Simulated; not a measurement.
Species: Mt I. Configuration: [Rn] 5f14 6d7 7s1 7d1 (a chosen configuration; the ground configuration is not known). Calculated with a radial shooting solver on a logarithmic mesh with Libxc functionals: Dirac Kohn-Sham, LDA (Slater exchange, Perdew-Wang correlation), spin-unpolarised, spherical densities, point nucleus; open shells fill j = l - 1/2 first.

Unscreened Slater integrals over Kohn-Sham orbitals (cm^-1). Large and small components are both included. Empty in this configuration: 7d5/2.

integral,value
"F0(7d3/2,7d3/2)",19393
"F2(7d3/2,7d3/2)",10255
"F0(7d3/2,6d5/2)",25181
"F2(7d3/2,6d5/2)",2584.9
"G2(7d3/2,6d5/2)",468.19
"G4(7d3/2,6d5/2)",374.64
"F0(7d3/2,6d3/2)",25228
"F2(7d3/2,6d3/2)",2314.2
"G0(7d3/2,6d3/2)",370.09
"G2(7d3/2,6d3/2)",441.61
"F0(7d3/2,7s1/2)",25007
"G2(7d3/2,7s1/2)",575.92
"F0(7d3/2,7d5/2)",19060
"F2(7d3/2,7d5/2)",10130
"G2(7d3/2,7d5/2)",10116
"G4(7d3/2,7d5/2)",6645.3
"F0(6d5/2,6d5/2)",99865
"F2(6d5/2,6d5/2)",52189
"F4(6d5/2,6d5/2)",34530
"F0(6d5/2,6d3/2)",103610
"F2(6d5/2,6d3/2)",54063
"G2(6d5/2,6d3/2)",53783
"G4(6d5/2,6d3/2)",35671
"F0(6d5/2,7s1/2)",85167
"G2(6d5/2,7s1/2)",33344
"F0(6d5/2,7d5/2)",24240
"F2(6d5/2,7d5/2)",2343.1
"F4(6d5/2,7d5/2)",725.64
"G0(6d5/2,7d5/2)",405.61
"G2(6d5/2,7d5/2)",477.49
"G4(6d5/2,7d5/2)",374.88
"F0(6d3/2,6d3/2)",107860
"F2(6d3/2,6d3/2)",56653
"F0(6d3/2,7s1/2)",87156
"G2(6d3/2,7s1/2)",30098
"F0(6d3/2,7d5/2)",24287
"F2(6d3/2,7d5/2)",2111.2
"G2(6d3/2,7d5/2)",479.71
"G4(6d3/2,7d5/2)",368.45
"F0(7s1/2,7s1/2)",77128
"F0(7s1/2,7d5/2)",24061
"G2(7s1/2,7d5/2)",413.31
"F0(7d5/2,7d5/2)",18753
"F2(7d5/2,7d5/2)",10041
"F4(7d5/2,7d5/2)",6613.6

The run behind this took 0.33 s of wall time on one thread (processor not recorded).
